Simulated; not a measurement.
The numbers below are computed, except where a source is named.
Q: The curium ion Cm3+, [Rn] 5f7. Code: a radial shooting solver on a logarithmic mesh with Libxc functionals. Model: non-relativistic Kohn-Sham, r2SCAN, spin-polarised, spherical densities, point nucleus; meta-GGA in the generalised Kohn-Sham scheme. Every spin shell is full or empty, so the densities are truly spherical. Functionals are evaluated on that one density, not self-consistently. Rank these orbital-free kinetic functionals by their error against the exact value of the orbitals, and give that value: Thomas-Fermi, von Weizsacker, TF + vW, TF + vW/9, TF + vW/5, LC94, APBEK, revAPBEK, Perdew 92, Thakkar, Pearson, LKT, PG1, DePristo-Kress, Ernzerhof.

A: Exact: 28391.1 hartree. From best to worst, with 100 (|E| - |E exact|)/|E exact| (equal figures are ties): LC94 +0.05, APBEK +0.07, DePristo-Kress -0.18, revAPBEK +0.19, Ernzerhof -0.44, Perdew 92 -0.62, TF + vW/9 -0.63, Pearson -0.77, Thakkar -0.81, TF + vW/5 +2.33, Thomas-Fermi -4.33, PG1 +11.59, LKT +14.89, TF + vW +28.98, von Weizsacker -66.69.

Run time: the calculation behind this took 0.32 s on one thread (processor not recorded).
